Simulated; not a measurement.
Results of a calculation; reference values are marked as such.
Neutral radium inside a hard spherical wall (all orbitals vanish at R), configuration held at [Rn] 7s2 and not refilled when levels cross. Code: a radial shooting solver on a logarithmic mesh with Libxc functionals. Model: scalar-relativistic Kohn-Sham, LDA (Slater exchange, Perdew-Wang correlation), spin-polarised, spherical densities, point nucleus. Eigenvalues in eV for spin up, with the zero of energy where the potential of the charges vanishes at infinity; a dash marks a level that is unbound or too diffuse for the functional's potential to be trusted. A positive occupied level is held by the wall or, in an anion where self-interaction has pushed it up, behind a barrier. The pressure on the wall is -dE/dV.

R (bohr)  E (hartree)  kinetic (hartree)    e(5d)    e(6s)    e(6p)   e(7s)  e(6d, empty)  e(7p, empty)  pressure (GPa)
free      -24961.5298          28873.698  -69.255  -35.189  -16.703  -3.421        -1.433        -1.057               0
8         -24961.4992          28873.896  -68.289  -34.256  -15.815  -2.482        -0.493         0.974           0.976
7         -24961.4564          28874.110  -67.564  -33.572  -15.178  -1.538         0.284         2.689            3.09
3.5       -24958.5727          28885.933  -51.691  -20.360   -1.528  34.633        21.401        52.847             788
2.5       -24947.3465          28925.560  -25.419    6.986   33.335  127.99        72.954        163.56            9470
2         -24923.9729          29002.977    8.056   56.686   96.936  275.36        157.09        329.28           47000
1.5       -24837.4739          29264.977   98.387   231.50   305.33  689.65        399.85        778.01          346000

Run times: 7 timed runs behind this needed 0.31 to 0.37 s of wall time each (median 0.34 s), on one thread (processor not recorded).
